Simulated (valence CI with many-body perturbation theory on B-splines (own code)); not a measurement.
**Forbidden lines of Ts CV**

Computed by relativistic CI+MBPT: three valence electrons over a frozen Dirac-Fock core [Ne], a basis of 11 s, 11 p, 9 d, 7 f, 5 g, 2 h, 1 i functions for each j, with the one-electron correlation potential Σ1 (screened to all orders), the two-electron term Σ2, the three-electron term Σ3, Breit, model QED; selected single and double excitations, second order for the rest (own B-spline code, finite nucleus).

No measured spectrum was set against this ion. As an estimate, large intervals hold to a few tenths of a per cent, small ones and those within an open d or f shell to about a per cent. The start configuration was taken from a lighter ion of the sequence.

Lines 1 to 31 of 31 in falling wavelength, among levels below 9956.8 eV, chosen from the decays that carry over 1 % of a level's rate. Wavelengths and rates use the calculated energies. Electric multipoles are in the length gauge, E1 and E2 with the static RPA response of the core. S is in atomic units (e²a₀⁴ for E2 and M2, e²a₀⁶ for E3), for M1 in squared Bohr magnetons. Weak lines are less certain than strong ones. Lines between different terms over intervals too small for the method are left out, as are lines whose strength nearly cancels. The highest levels of a list are the least certain.

Levels are named by their leading jj configuration (3d3/2^4 stands for four electrons in 3d with j = 3/2), which in mixed levels can hold well under half, so a name can repeat and another be missing. Letters in brackets count levels of one name in rising energy.

```tsv
λ vac (nm)	Upper	Lower	Type	A (s⁻¹)	S (a.u.)
0.3232	(3s 3p3/2 3d5/2) J=9/2	(3s 3p1/2 3d5/2) J=5/2 [b]	E2	3.89e+09	1.23e-05
0.3215	(3s 3p3/2 3d5/2) J=9/2	(3s 3p1/2 3d5/2) J=7/2	M1	2.19e+11	2.70e+00
0.3215	(3s 3p3/2 3d5/2) J=9/2	(3s 3p1/2 3d5/2) J=7/2	E2	2.21e+10	6.78e-05
0.3215	(3s 3p1/2 3p3/2) J=3/2 [a]	(3s 3p1/2^2) J=1/2	M1	2.30e+11	1.14e+00
0.3191	(3s 3p3/2 3d5/2) J=9/2	(3s 3p1/2 3d5/2) J=5/2 [a]	E2	4.23e+10	1.25e-04
0.3189	(3s 3p3/2 3d5/2) J=7/2 [a]	(3s 3p1/2 3d5/2) J=5/2 [b]	M1	1.38e+11	1.33e+00
0.3187	(3s 3p1/2 3p3/2) J=5/2	(3s 3p1/2^2) J=1/2	E2	5.61e+10	9.89e-05
0.3163	(3s^2 3p3/2) J=3/2	(3s^2 3p1/2) J=1/2	M1	2.18e+11	1.02e+00
0.3163	(3s^2 3p3/2) J=3/2	(3s^2 3p1/2) J=1/2	E2	6.73e+10	7.62e-05
0.3150	(3s 3p3/2 3d5/2) J=1/2	(3s 3p1/2 3d5/2) J=3/2	M1	2.21e+11	5.12e-01
0.2940	(3s 3p1/2 3p3/2) J=5/2	(3s^2 3p1/2) J=1/2	M2	2.63e+09	3.10e-06
0.2701	(3p1/2 3d3/2 3d5/2) J=7/2	(3s 3p1/2 3d5/2) J=7/2	E2	5.46e+10	5.61e-05
0.2700	(3s 3p1/2 3d3/2) J=5/2	(3s^2 3p1/2) J=1/2	E2	1.05e+11	8.04e-05
0.2699	(3p1/2 3d3/2 3d5/2) J=9/2	(3s 3p1/2 3d5/2) J=5/2 [b]	E2	7.88e+10	1.01e-04
0.2687	(3p1/2 3d3/2 3d5/2) J=9/2	(3s 3p1/2 3d5/2) J=7/2	E2	4.94e+10	6.17e-05
0.2680	(3p1/2^2 3d3/2) J=3/2	(3s 3p1/2^2) J=1/2	E2	1.55e+11	7.67e-05
0.2673	(3p1/2 3d3/2 3d5/2) J=3/2	(3s 3p1/2 3d5/2) J=5/2 [a]	E2	1.00e+11	4.88e-05
0.2669	(3p1/2 3d3/2 3d5/2) J=1/2	(3s 3p1/2 3d5/2) J=5/2 [a]	E2	1.16e+11	2.81e-05
0.2347	(3s 3p3/2 3d5/2) J=7/2 [a]	(3s^2 3p3/2) J=3/2	E2	1.89e+11	9.61e-05
0.2343	(3p1/2 3d3/2 3d5/2) J=7/2	(3s 3p1/2 3d3/2) J=5/2	E2	2.03e+11	1.03e-04
0.2342	(3s 3p3/2 3d5/2) J=3/2 [a]	(3s^2 3p3/2) J=3/2	E2	3.99e+11	1.00e-04
0.2334	(3s 3p1/2 3d5/2) J=5/2 [b]	(3s^2 3p1/2) J=1/2	E2	3.61e+11	1.34e-04
0.2333	(3p1/2 3d3/2 3d5/2) J=9/2	(3s 3p1/2 3d3/2) J=5/2	E2	2.99e+11	1.84e-04
0.2332	(3s 3p1/2 3d5/2) J=3/2	(3s^2 3p1/2) J=1/2	E2	3.91e+11	9.63e-05
0.2328	(3p1/2 3d3/2 3d5/2) J=1/2	(3p1/2^2 3p3/2) J=3/2	E2	6.62e+10	8.09e-06
0.2327	(3p1/2^2 3d5/2) J=5/2	(3s 3p1/2^2) J=1/2	E2	3.11e+11	1.14e-04
0.2326	(3p1/2 3d3/2 3d5/2) J=7/2	(3s 3p1/2 3d3/2) J=3/2 [a]	E2	8.60e+10	4.18e-05
0.2325	(3s 3p3/2 3d5/2) J=1/2	(3s^2 3p3/2) J=3/2	E2	3.85e+11	4.67e-05
0.2323	(3p1/2 3d3/2 3d5/2) J=5/2	(3s 3p1/2 3d3/2) J=3/2 [a]	E2	1.62e+11	5.89e-05
0.2318	(3p1/2 3d3/2 3d5/2) J=3/2	(3s 3p1/2 3d3/2) J=3/2 [a]	E2	2.19e+11	5.23e-05
0.2315	(3p1/2 3d3/2 3d5/2) J=1/2	(3s 3p1/2 3d3/2) J=3/2 [a]	E2	2.43e+11	2.88e-05
```

The run behind this needed 1.8 min on one thread of Intel Xeon at 2.8 GHz (Skylake/Cascade Lake). The host was shared with other jobs.
